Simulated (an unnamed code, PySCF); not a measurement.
Reaction 2 R1 → P1, each structure at its B3LYP-D3(BJ)/def2-TZVP stationary point, reached from a drawn start (curvature not checked).
P1, H4S2 (SMILES S.S) (charge 0, multiplicity 1, Z-matrix in Å and degrees):
```
S
H 1 1.3429
H 1 1.3429 2 92.66
H 1 2.7138 2 87.96 3 -90.23
S 4 1.3475 1 171.48 2 29.96
H 5 1.3423 4 92.74 1 -155.86
```
R1: H2S (SMILES S), charge 0, multiplicity 1.

P less R. No zero-point or thermal terms. One arrangement of each flexible species, with no search for the lowest. No counterpoise correction.

Programs: unnamed code (Gaussian orbitals); PySCF for the D3/D4 terms. No computed number here is a measurement.

### Question
One of these levels gives 1.2 meV for the reaction energy. Which?
A) BLYP/def2-TZVPPD
B) HF/aug-cc-pV(D+d)Z
C) HF/aug-cc-pV(Q+d)Z
D) BLYP-D3(BJ)/def2-TZVPPD

### Answer
B, HF/aug-cc-pV(D+d)Z. The others give 16.3 (HF/aug-cc-pV(Q+d)Z), -26.6 (BLYP/def2-TZVPPD), -92.4 (BLYP-D3(BJ)/def2-TZVPPD)

The unnamed code is a first-principles code.
